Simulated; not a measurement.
`C[CH2][AlH][O][SiH3]`. Total charge 0; spin multiplicity 1.

```xyz
14

C     0.8579   -1.6811   -0.1450
C     1.2403   -0.8293    1.0648
Al    0.3677    0.9101    1.2036
O    -0.7514    1.3709    0.0250
Si   -1.7535    1.4798   -1.2446
H     1.3833   -2.6407   -0.1551
H     1.0904   -1.1748   -1.0854
H    -0.2132   -1.8977   -0.1645
H     2.3253   -0.6583    1.0859
H     1.0379   -1.3751    1.9966
H     0.6390    1.9469    2.3691
H    -1.8003    0.1947   -1.9964
H    -1.2929    2.5501   -2.1696
H    -3.1303    1.8046   -0.7845
```

(1) List the harmonic frequencies (cm⁻¹, unscaled) at PBE0-D4/def2-TZVP. (Estimate.)

Results:

(1) The program gave: 13i, 38, 43, 96, 121, 195, 332, 404, 510, 585, 621, 714, 735, 737, 926, 955, 958, 963, 992, 1040, 1134, 1225, 1250, 1409, 1434, 1489, 1501, 1931, 2203, 2213, 2217, 3015, 3039, 3047, 3101, 3112.

Wall-clock times of runs on this molecule (14 atoms): PBE0-D4/def2-TZVP relaxation, 59 s; PBE0-D4/def2-TZVP vibrational analysis, 3.3 min. They ran on 4 threads of AMD EPYC 7B13. The hosts were shared, so the times are rough. The program was a development build.
